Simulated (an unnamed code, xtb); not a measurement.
System: sum formula HB$_{2}$O$_{2}$, net charge 1, singlet state. SMILES: B(=[OH+])B=O

Atoms: O1, B2, B3, O4, H5. Bonds: O1-B2, O1-H5, B2-B3, B3-O4.

Optimised bond lengths (Å) and angles (degrees) at several levels: GFN1-xTB with xtb; GFN2-xTB with xtb; PBE/def2-TZVP with the unnamed code. The GFN1-xTB and PBE optimisations started from an exactly linear geometry, so their angles are held by symmetry and do not test whether the ion bends. The GFN2-xTB optimisation started bent and reached a linear minimum with all frequencies real.

| coordinate | GFN1-xTB | GFN2-xTB | PBE/def2-TZVP |
|---|---|---|---|
| O1-B2 | 1.217 | 1.194 | 1.225 |
| O1-H5 | 0.966 | 0.968 | 0.977 |
| B2-B3 | 1.623 | 1.631 | 1.637 |
| B3-O4 | 1.177 | 1.178 | 1.206 |
| B2-O1-H5 | 180.0 | 179.9 | 180.0 |
| O1-B2-B3 | 180.0 | 179.9 | 180.0 |
| B2-B3-O4 | 180.0 | 179.9 | 180.0 |
